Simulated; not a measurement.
Mn diphenylporphyrin (C32H20MnN4), relaxed as a sextet with UKS r2SCAN-D4/def2-SVP, starting from the r2SCAN-D4/def2-SVP geometry of the neutral quartet. Force threshold 0.03 eV/Å.

Single mean-field runs in def2-SVP are fitted with def2-universal-jkfit.

Start:

```xyz
57

C    -0.1513   -5.0365   -5.9116
C     0.0827   -5.4895   -4.6096
C     0.1125   -4.5833   -3.5457
C    -0.0907   -3.2129   -3.7727
C    -0.3263   -2.7661   -5.0825
C    -0.3558   -3.6732   -6.1457
C    -0.0618   -2.2455   -2.6368
C    -1.2634   -1.9827   -1.9625
C    -2.5184   -2.5806   -2.2928
C    -3.4468   -2.0744   -1.4152
C    -2.7523   -1.1707   -0.5550
N    -1.4117   -1.1144   -0.8904
C    -3.3561   -0.4515    0.4759
C    -2.6984    0.4263    1.3160
C    -3.3478    1.1576    2.3740
C    -2.3903    1.9136    2.9803
C    -1.1473    1.6508    2.2983
N    -1.3452    0.7316    1.2719
C     0.0623    2.2450    2.6372
C     0.0908    3.2137    3.7721
C    -0.1151    4.5834    3.5437
C    -0.0872    5.4908    4.6067
C     0.1485    5.0396    5.9089
C     0.3559    3.6771    6.1444
C     0.3279    2.7688    5.0822
C     1.2644    1.9804    1.9643
C     2.5196    2.5780    2.2950
C     3.4482    2.0712    1.4177
C     2.7536    1.1673    0.5576
N     1.4129    1.1112    0.8930
C     3.3572    0.4488   -0.4737
C     2.6992   -0.4277   -1.3149
C     3.3484   -1.1571   -2.3744
C     2.3905   -1.9123   -2.9814
C     1.1478   -1.6509   -2.2985
N     1.3461   -0.7332   -1.2707
H    -0.1745   -5.7462   -6.7438
H     0.2433   -6.5551   -4.4197
H     0.2949   -4.9331   -2.5251
H    -0.4862   -1.6985   -5.2608
H    -0.5393   -3.3125   -7.1622
H    -2.6682   -3.2984   -3.0978
H    -4.5126   -2.2921   -1.3533
H    -4.4276   -0.5933    0.6294
H    -4.4098    1.0865    2.6073
H    -2.4958    2.5987    3.8202
H    -0.2983    4.9320    2.5228
H    -0.2498    6.5558    4.4159
H     0.1702    5.7501    6.7405
H     0.5416    3.3182    7.1611
H     0.4900    1.7016    5.2617
H     2.6698    3.2962    3.0994
H     4.5139    2.2892    1.3560
H     4.4287    0.5906   -0.6273
H     4.4101   -1.0851   -2.6082
H     2.4959   -2.5959   -3.8224
Mn    0.0008   -0.0013    0.0010
```

```json
{"step": "1", "energy (eV)": "-70739.1293", "largest force component (eV/Å)": "1.597", "SCF passes": "86"}
{"step": "2", "energy (eV)": "-70739.3405", "largest force component (eV/Å)": "0.941", "SCF passes": "45"}
{"step": "3", "energy (eV)": "-70739.4238", "largest force component (eV/Å)": "0.215", "SCF passes": "39"}
{"step": "4", "energy (eV)": "-70739.4411", "largest force component (eV/Å)": "0.141", "SCF passes": "30"}
{"step": "5", "energy (eV)": "-70739.4453", "largest force component (eV/Å)": "0.058", "SCF passes": "39"}
{"step": "6", "energy (eV)": "-70739.4486", "largest force component (eV/Å)": "0.076", "SCF passes": "41"}
{"step": "7", "energy (eV)": "-70739.4500", "largest force component (eV/Å)": "0.039", "SCF passes": "35"}
{"step": "8", "energy (eV)": "-70739.4508", "largest force component (eV/Å)": "0.048", "SCF passes": "36"}
{"step": "9", "energy (eV)": "-70739.4519", "largest force component (eV/Å)": "0.045", "SCF passes": "34"}
{"step": "10 (rejected)", "energy (eV)": "-70739.4469", "largest force component (eV/Å)": "0.164", "SCF passes": "40"}
{"step": "11", "energy (eV)": "-70739.4553", "largest force component (eV/Å)": "0.065", "SCF passes": "35"}
{"step": "12", "energy (eV)": "-70739.4594", "largest force component (eV/Å)": "0.098", "SCF passes": "35"}
{"step": "13", "energy (eV)": "-70739.4605", "largest force component (eV/Å)": "0.171", "SCF passes": "34"}
{"step": "14", "energy (eV)": "-70739.4690", "largest force component (eV/Å)": "0.156", "SCF passes": "34"}
{"step": "15", "energy (eV)": "-70739.4828", "largest force component (eV/Å)": "0.099", "SCF passes": "34"}
{"step": "16", "energy (eV)": "-70739.4972", "largest force component (eV/Å)": "0.079", "SCF passes": "35"}
{"step": "17", "energy (eV)": "-70739.4974", "largest force component (eV/Å)": "0.121", "SCF passes": "34"}
{"step": "18", "energy (eV)": "-70739.5042", "largest force component (eV/Å)": "0.053", "SCF passes": "33"}
{"step": "19", "energy (eV)": "-70739.5059", "largest force component (eV/Å)": "0.023", "SCF passes": "37"}
```

Force components are those of the run's own axes.

End:

Cartesian coordinates in Å:
```
C -0.145 -5.065 -5.937
C -0.380 -5.503 -4.630
C -0.359 -4.593 -3.570
C -0.098 -3.231 -3.800
C 0.138 -2.803 -5.118
C 0.113 -3.713 -6.178
C -0.071 -2.262 -2.669
C -1.266 -2.091 -1.928
C -2.543 -2.702 -2.241
C -3.439 -2.255 -1.305
C -2.720 -1.367 -0.423
N -1.409 -1.291 -0.822
C -3.285 -0.670 0.655
C -2.668 0.261 1.506
C -3.339 1.012 2.540
C -2.403 1.838 3.105
C -1.150 1.587 2.419
N -1.345 0.624 1.462
C 0.071 2.261 2.669
C 0.098 3.230 3.800
C 0.347 4.595 3.568
C 0.368 5.505 4.628
C 0.145 5.065 5.937
C -0.101 3.711 6.179
C -0.126 2.800 5.120
C 1.266 2.092 1.926
C 2.542 2.706 2.238
C 3.438 2.259 1.302
C 2.720 1.369 0.422
N 1.409 1.291 0.822
C 3.285 0.669 -0.655
C 2.668 -0.262 -1.504
C 3.340 -1.015 -2.536
C 2.405 -1.842 -3.101
C 1.151 -1.589 -2.418
N 1.345 -0.624 -1.462
H -0.164 -5.778 -6.767
H -0.577 -6.561 -4.433
H -0.532 -4.936 -2.546
H 0.331 -1.742 -5.307
H 0.291 -3.361 -7.199
H -2.735 -3.364 -3.084
H -4.499 -2.498 -1.225
H -4.350 -0.845 0.833
H -4.397 0.928 2.792
H -2.552 2.570 3.897
H 0.512 4.939 2.543
H 0.555 6.564 4.429
H 0.163 5.778 6.766
H -0.270 3.358 7.201
H -0.310 1.739 5.309
H 2.733 3.370 3.079
H 4.498 2.504 1.221
H 4.350 0.845 -0.833
H 4.398 -0.933 -2.787
H 2.555 -2.576 -3.891
Mn 0.000 0.000 0.000
```

By distances, no bond broke or formed. The bond that changes most is N36–Mn57, from 1.99 to 2.08 Å (atoms count from 1).

No frequencies were taken in this run, so the end may be a saddle point.

It took 3.3 min on 2 threads of AMD EPYC 7R13 on a shared host and a share (18 GiB) of an NVIDIA H100 80GB HBM3.
